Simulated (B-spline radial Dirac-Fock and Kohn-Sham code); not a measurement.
## Photoemission from Th³⁺ at 3800 eV, detector at θ = 90°, φ = 0°

System: thorium as Th³⁺ in the configuration [Rn] 5f1. Calculated with an atomic code on a B-spline grid, using Dirac-Hartree-Slater photoionisation with a Latter tail; cross sections with all multipoles, angular parameters from the dipole term and its interference with E2. Thresholds are orbital energies of the model. For linearly polarised light dσ/dΩ = σ/(4π) [1 + β P₂(cos θ) + (δ + γ cos²θ) sin θ cos φ], with θ from the polarisation vector and φ the angle between the beam and the projection of the electron momentum on the plane normal to the polarisation. The dipole factor is 1 + βP₂ and the non-dipole term is the rest of the bracket. Open shells are filled statistically over j.

```csv
subshell,threshold (eV),σ (kb),β,γ,δ,dipole factor,non-dipole term,dσ/dΩ (kb/sr)
3d3/2,3520.5,162,0.45,-0.21,-0.046,0.775,-0.046,9.39
3d5/2,3356.1,223,0.72,-0.29,-0.038,0.638,-0.038,10.6
4s,1329.2,7.91,1.79,0.57,-0.002,0.106,-0.002,0.0654
4p1/2,1181.0,10.0,1.63,0.20,-0.007,0.183,-0.007,0.140
4p3/2,974.3,24.0,1.62,0.01,0.001,0.192,+0.001,0.369
4d3/2,733.0,26.5,1.36,0.04,0.038,0.322,+0.038,0.760
4d5/2,694.4,36.4,1.36,0.11,0.034,0.319,+0.034,1.02
4f5/2,376.3,13.3,1.06,0.67,0.158,0.472,+0.158,0.665
4f7/2,366.3,16.4,1.03,0.69,0.159,0.485,+0.159,0.843
5s,313.1,2.20,1.81,0.36,-0.003,0.096,-0.003,0.0162
5p1/2,255.8,2.54,1.71,0.07,-0.010,0.144,-0.010,0.0271
5p3/2,207.8,5.68,1.69,-0.03,0.001,0.156,+0.001,0.0708
5d3/2,122.8,4.78,1.42,0.12,0.038,0.288,+0.038,0.124
5d5/2,115.6,6.48,1.40,0.18,0.034,0.299,+0.034,0.172
5f5/2,28.95,0.0761,1.07,0.69,0.151,0.467,+0.151,0.00375
5f7/2,28.18,0.0926,1.04,0.72,0.153,0.482,+0.153,0.00468
6s,70.60,0.465,1.81,0.32,-0.003,0.094,-0.003,0.00334
6p1/2,53.74,0.463,1.72,0.05,-0.010,0.138,-0.010,0.00470
6p3/2,45.32,0.977,1.70,-0.04,0.001,0.149,+0.001,0.0117
```
